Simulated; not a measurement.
Input (CCSD(T)/aug-cc-pV(D+d)Z):
A basis named .json is the Basis Set Exchange file of that set.

Input:
```yaml
crystal:
  periodic: [false, false, false]
  atoms:
    - {symbol: Al, position_ang: [-0.43822740, -0.34384189, -0.42576356]}
    - {symbol: O, position_ang: [0.58408405, 0.40884427, 0.57893268]}
    - {symbol: H, position_ang: [1.02428373, 1.19919039, 0.90346484]}
basis:
  gaussian:
    orbitals: aug-cc-pV_D+d_Z.json
total_charge: 1
magnetization: {spin_polarized: true, initial_magnetization: 1}
correlation: {method: ccsd_t, electrons: outside_noble_gas}
output: {forces: true}
```

End of the output:

```
mean field evaluation 352: about -8621.8855 eV, gradient 3.8e0 eV
mean field evaluation 384: about -8620.3845 eV, gradient 1.4e1 eV
mean field evaluation 416: about -8626.5791 eV, gradient 3.6e0 eV
mean field -8629.69527388 eV, -317.1354518974 hartree, gradient 1.4e-6 eV, S^2 0.751836; 4 other end points of the search recorded, 0 dependent functions left out
determinant -8629.69527388 eV, -317.1354518974 hartree, with singles and doubles -8636.02925964 eV, -317.3682215808 hartree
determinant -8626.75770194 eV, -317.0274981200 hartree, with singles and doubles -8632.64941792 eV, -317.2440146886 hartree
6 core orbitals not correlated
reference -8629.69527388 eV, -317.1354518974 hartree; 5, 4 occupied and 53, 54 virtual orbitals, 644 factors
densities: 0.28 GiB planned
second order -6.20761303 eV of doubles, -0.00000000 eV of singles
coupled cluster: 0.21 GiB planned
cycle   1  -6.32882602 eV  change   -1.9e-1 eV  update   2.0e-2
cycle   2  -6.34525824 eV  change   -1.6e-2 eV  update   6.1e-3
cycle   3  -6.34624140 eV  change   -9.8e-4 eV  update   3.8e-3
cycle   4  -6.34769850 eV  change   -1.5e-3 eV  update   1.4e-3
cycle   5  -6.34790127 eV  change   -2.0e-4 eV  update   8.0e-4
cycle   6  -6.34817280 eV  change   -2.7e-4 eV  update   3.9e-4
cycle   7  -6.34820053 eV  change   -2.8e-5 eV  update   1.9e-4
cycle   8  -6.34818163 eV  change    1.9e-5 eV  update   7.6e-5
cycle   9  -6.34817282 eV  change    8.8e-6 eV  update   3.2e-5
cycle  10  -6.34816705 eV  change    5.8e-6 eV  update   1.2e-5
cycle  11  -6.34816780 eV  change   -7.5e-7 eV  update   5.8e-6
cycle  12  -6.34816833 eV  change   -5.3e-7 eV  update   2.2e-6
perturbative correction -0.18606771 eV, -0.0068378624 hartree
the calculation of the forces begins
Total energy: -8636.22950992 eV, -317.3755806429 hartree
Atom 0 at    -0.438227    -0.343842    -0.425764 Å, force    -0.324056    -0.249959    -0.315837 eV/Å
Atom 1 at     0.584084     0.408844     0.578933 Å, force     0.302590     0.237827     0.293889 eV/Å
Atom 2 at     1.024284     1.199190     0.903465 Å, force     0.021466     0.012132     0.021948 eV/Å
Dipole moment:    -0.419049    -0.157535    -0.446831 e Å
```
